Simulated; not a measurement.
Co+, 26 electrons, occupied as [Ar] 3d8 (the NIST ground configuration). Calculated with a radial shooting solver on a logarithmic mesh with Libxc functionals: non-relativistic Kohn-Sham, PBEsol, spin-polarised, spherical densities, point nucleus; open shells are filled with parallel spins first.

Unscreened Slater integrals over Kohn-Sham orbitals (hartree). They are taken over the spin-up orbitals. Empty in this configuration: 4s.

integral,value
"F0(3d,3d)",0.85148
"F2(3d,3d)",0.37887
"F4(3d,3d)",0.23298
"F0(3d,3p)",0.95560
"F2(3d,3p)",0.43888
"G1(3d,3p)",0.54351
"G3(3d,3p)",0.32610
"F0(3d,3s)",0.97459
"G2(3d,3s)",0.40785
"F0(3d,4s)",0.41299
"G2(3d,4s)",0.056022
"F0(3p,3p)",1.0938
"F2(3p,3p)",0.54485
"F0(3p,3s)",1.1179
"G1(3p,3s)",0.73907
"F0(3p,4s)",0.42540
"G1(3p,4s)",0.023381
"F0(3s,3s)",1.1443
"F0(3s,4s)",0.42687
"G0(3s,4s)",0.016721
"F0(4s,4s)",0.32789

Derived for the open shells (J is the average intra-shell exchange parameter used in DFT+U). 3d: Racah B = F2/49 - 5 F4/441 = 0.005091 hartree, C = 35 F4/441 = 0.01849 hartree, C/B = 3.63, F4/F2 = 0.615, J = (F2 + F4)/14 = 0.04370 hartree.

The run behind this took 0.16 s of wall time on one thread (processor not recorded).
